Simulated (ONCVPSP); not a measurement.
## neptunium (Np): one change to an ONCV potential, before and after

ONCVPSP 4.0.1 input, shortened (lines: element, Z, core and valence counts, functional; n l f; lmax; l rc ep ncon nbas qcut; lloc lpopt rc5 dvloc0; l nproj debl; icmod fcfact rcfact), PBEsol, scalar-relativistic:

```
  Np 93.00   13    5  -116133      upf
    1    0    2.00
    2    0    2.00
    2    1    6.00
    3    0    2.00
    3    1    6.00
    3    2   10.00
    4    0    2.00
    4    1    6.00
    4    2   10.00
    4    3   14.00
    5    0    2.00
    5    1    6.00
    5    2   10.00
    5    3    4.00
    6    0    2.00
    6    1    6.00
    6    2    1.00
    7    0    1.00
    3
    0    2.30    0.00    3    6    5.40
    1    2.00    0.00    5    9    3.80
    2    3.90    0.00    5    9    3.30
    3    1.30    0.00    4    7    8.50
    4    5    1.10    1.00
    0    2    2.70
    1    2    3.40
    2    2    1.00
    3    2    1.40
    3    3.25    1.50
```

Change: core correction Teter function, fcfact 3.25, rcfact 1.72.

Cutoffs: the cutoffs (Ha) at which the residual kinetic energy of the hardest occupied pseudo-wave falls to 1 and 0.1 mHa per electron; they do not see the model core or the augmentation charge, which bear on the density cutoff. Errors are all-electron minus pseudo energies relative to the spin-unpolarised reference configuration.

Q: Predict the effect on cutoff, ghosts and configuration errors.

A: The potential gets neither clearly harder nor softer (107 Ha and 124 Ha → 107 Ha and 124 Ha); both files keep a bound ghost (d, p, s); of the 4 tests that both files solve, the error grows in 3 and shrinks in 1 by more than 15 % and 0.3 meV (median size 5.8 → 14.2 meV). A model core, the more so a compact one, raises the density cutoff, which this test does not measure.

| quantity | base | changed |
| --- | --- | --- |
| cutoff, loose | 107 Ha | 107 Ha |
| cutoff, tight | 124 Ha | 124 Ha |
| bound ghosts | s, d, p | s, d, p |
| GHOST(+) flags under 300 eV | none | none |
| error for 5f4 6s2 6p6 6d1 7s2, meV [ΔE -6.86 eV] | +3.3 | +2.4 |
| error for 5f4 6s2 6p6 6d1 7s0, meV [ΔE 12.24 eV] | -8.3 | -13 |
| error for 5f4 6s2 6p6 6d0 7s0, meV [ΔE 30.55 eV] | +0.6 | -38 |
| error for 5f4 6s2 6p6 6d1 7s0 7p1, meV [ΔE 4.16 eV] | -13 | -16 |
| s: phases at 2.33 bohr within 0.05 rad from the reference energy up to (Ha; the scan ends near 5) | 4.0 | 4.0 |
| p: phases at 2.03 bohr within 0.05 rad from the reference energy up to (Ha; the scan ends near 5) | to the end of the scan | to the end of the scan |
| d: phases at 3.95 bohr within 0.05 rad from the reference energy up to (Ha; the scan ends near 5) | 2.2 | 2.2 |
| f: phases at 1.32 bohr within 0.05 rad from the reference energy up to (Ha; the scan ends near 5) | to the end of the scan | to the end of the scan |
| rms error of d²Exc/dni dnj with the model core, mHa | 1.62 | 1.90 |

 A true bound ghost makes a file unfit for plane-wave use even where its test errors are small: the radial tests pick states by their node count and pass the ghost by.

The phases are scanned on a grid, which can step over a narrow ghost, so a range of agreement may be shorter than given.

Time and hardware: of two timed runs behind this, the shorter took 6.1 s of wall time and the longer 7 s, on one thread (processor not recorded).
